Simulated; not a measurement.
Reactions of `CC1=[N+](C)[Al-]([CH3])([Cl])[N]1C`.

Isolated molecules relaxed with PBE0-D4/def2-TZVP; ΔE leaves out vibrations. CCSD(T)/CBS adds triple-zeta CCSD(T) − MP2 to the extrapolated MP2 energy (def2 sets, frozen cores). This one scheme is used for every species, atoms too. For atomizations the MP2-based limit and the directly extrapolated one differ by several kJ/mol either way, and by 10 to 25 for some Ge, Se and Sn compounds, so smaller differences from it don't rank the levels. Double bonds are as drawn, so ΔE can hold a change between cis and trans. DFT in def2-TZVPP. No spin–orbit coupling; open shells (•) take unrestricted orbitals. Spin–orbit coupling would lower the free atoms: a little for Al, C, Cl. def2 core potentials past Kr. For In outer-core shells are correlated without core-valence functions, so the limit isn't a true one: a few kJ/mol of doubt a bond, and 10 to 20 or more in all where bonds break to atoms. One conformer a species, not always the lowest.

| reaction | CCSD(T)/CBS(def2) (kJ/mol) |
| --- | --- |
| `CC1=[N+](C)[Al-]([CH3])([Cl])[N]1C` + H₂S → `C/N=C(\C)S` + `C[NH][Al]([CH3])[Cl]` | ? |
| `CC1=[N+](C)[Al-]([CH3])([Cl])[N]1C` + `O=C/C=C\O` → `[CH3][Al-]1([Cl])[O]C=CC=[O+]1` + `C/N=C(\C)NC` | -66 |
| `CC1=[N+](C)[Al-]([CH3])([Cl])[N]1C` + `N=C=O` → `[CH3][Al]([Cl])[N]=C=O` + `C/N=C(\C)NC` | ? |
| `CC1=[N+](C)[Al-]([CH3])([Cl])[N]1C` + HCl → `[CH3][Al]([Cl])[Cl]` + `C/N=C(\C)NC` | 33 |
| `CC1=[N+](C)[Al-]([CH3])([Cl])[N]1C` → Al• + 5 C• + Cl• + 12 H• + 2 N• | 8304 |
| `CC1=[N+](C)[Al-]([CH3])([Cl])[N]1C` + H₂ → `[CH3][AlH][Cl]` + `C/N=C(\C)NC` | 183 |
| `CC1=[N+](C)[Al-]([CH3])([Cl])[N]1C` + `O[SiH3]` → `[CH3][Al]([Cl])[O][SiH3]` + `C/N=C(\C)NC` | 34 |
| `CC1=[N+](C)[Al-]([CH3])([Cl])[N]1C` + `C[NH][In]([Cl])[Cl]` → `CC1=[N+](C)[In-]([Cl])([Cl])[N]1C` + `C[NH][Al]([CH3])[Cl]` | ? |
| `CC1=[N+](C)[Al-]([CH3])([Cl])[N]1C` + CH₃NH₂ → `C[NH][Al]([CH3])[Cl]` + `C/N=C(\C)NC` | 103 |

(1) Fill in the missing values. (Estimate.)

Largest T1 diagnostic: 0.018, for `O=C/C=C\O`.

Results:

(1) The calculation gave: `CC1=[N+](C)[Al-]([CH3])([Cl])[N]1C` + H₂S → `C/N=C(\C)S` + `C[NH][Al]([CH3])[Cl]`: +134.4 kJ/mol; `CC1=[N+](C)[Al-]([CH3])([Cl])[N]1C` + `N=C=O` → `[CH3][Al]([Cl])[N]=C=O` + `C/N=C(\C)NC`: +51.3 kJ/mol; `CC1=[N+](C)[Al-]([CH3])([Cl])[N]1C` + `C[NH][In]([Cl])[Cl]` → `CC1=[N+](C)[In-]([Cl])([Cl])[N]1C` + `C[NH][Al]([CH3])[Cl]`: -7.2 kJ/mol.

Wall-clock times of runs on species here (2 to 21 atoms): PBE0-D4/def2-TZVPP single point (18 runs), 0.05 to 5 s each on 2 to 4 threads, plus one NVIDIA H100 GPU for 3 of the runs; PBE0-D4/def2-TZVP relaxation (18 runs), 0.15 s to 2.9 min each on 2 to 4 threads, plus one NVIDIA H100 GPU for 3 of the runs; CCSD(T)/def2-TZVPP single point (18 runs), 0.1 s to 5.8 min each on 2 to 4 threads, plus one NVIDIA H100 GPU for 3 of the runs; PBE0-D4/def2-TZVP vibrational analysis (15 runs), 0.15 s to 3.7 min each on 2 to 4 threads, plus one NVIDIA H100 GPU for one of the runs. They ran on various AMD EPYC and Arm Neoverse processors (where recorded). Some hosts and some GPUs were shared, so the times are rough. The program was a development build.
